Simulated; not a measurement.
Results of a calculation; reference values are marked as such.
Problem. All-electron atom: No LXXXV in [He] 2s2 2p5.5 3s2 3p6 4f0.5 (fractional occupations, a model configuration). Code: a radial shooting solver on a logarithmic mesh with Libxc functionals. Model: Dirac Kohn-Sham, LDA (Slater exchange, Perdew-Wang correlation), spin-unpolarised, spherical densities, point nucleus; open shells fill j = l - 1/2 first.

Spin-orbit splittings of the eigenvalues, e(l+1/2) - e(l-1/2), with zeta = 2 splitting/(2l+1) and mean radii in bohr:

shell  occ.  splitting (eV)  zeta (eV)  <r> j=l-1/2  <r> j=l+1/2
2p      5.5            6614       4409      0.03770      0.04910
3p        6            1788       1192       0.1098       0.1275
4f      0.5               ?          ?       0.2010       0.2042

Estimate the 4f splitting.

Solution. 59.33 eV (zeta = 16.95 eV).

The calculation behind this took 0.08 s on one thread (processor not recorded).
